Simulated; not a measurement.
The same ligand exchange along the group B, Ga, In.

Program: an electronic-structure code. Geometries: PBE0-D4/def2-TZVP. ΔE: electronic, gas phase. CCSD(T)/CBS is the MP2 limit (def2-TZVPP, def2-QZVPP) plus CCSD(T) − MP2 in def2-TZVPP, frozen cores. This one scheme is used for every species. Elements past krypton have def2 core potentials. For Ga, In outer-core shells are correlated without core-valence functions, which leaves a few kJ/mol of doubt a bond. Scalar relativity is left out up to krypton. One conformer a species, not always the lowest.

**Question.** Order these by ΔE at CCSD(T)/CBS, lowest first. (Estimate.)
A. `C[O][Ga]([CH3])[NH2]` + H₂S → `C[O][Ga]([CH3])[SH]` + NH₃
B. `C[O][In]([CH3])[NH2]` + H₂S → `C[O][In]([CH3])[SH]` + NH₃
C. `COB(C)N` + H₂S → `COB(C)S` + NH₃

**Answer.** B (-82.8 kJ/mol), A (-52.8 kJ/mol), C (+28.1 kJ/mol).

Largest T1 diagnostic: 0.015, for `C[O][In]([CH3])[SH]`.

Wall-clock times of runs on species here: PBE0-D4/def2-TZVP vibrational analysis (8 runs), 2.9 s to 3.4 min each. They ran on 2 to 4 threads of various AMD EPYC and Intel Xeon processors (where recorded), plus one NVIDIA H100 GPU for 4 of the runs. Some shared hosts and GPUs; development build.
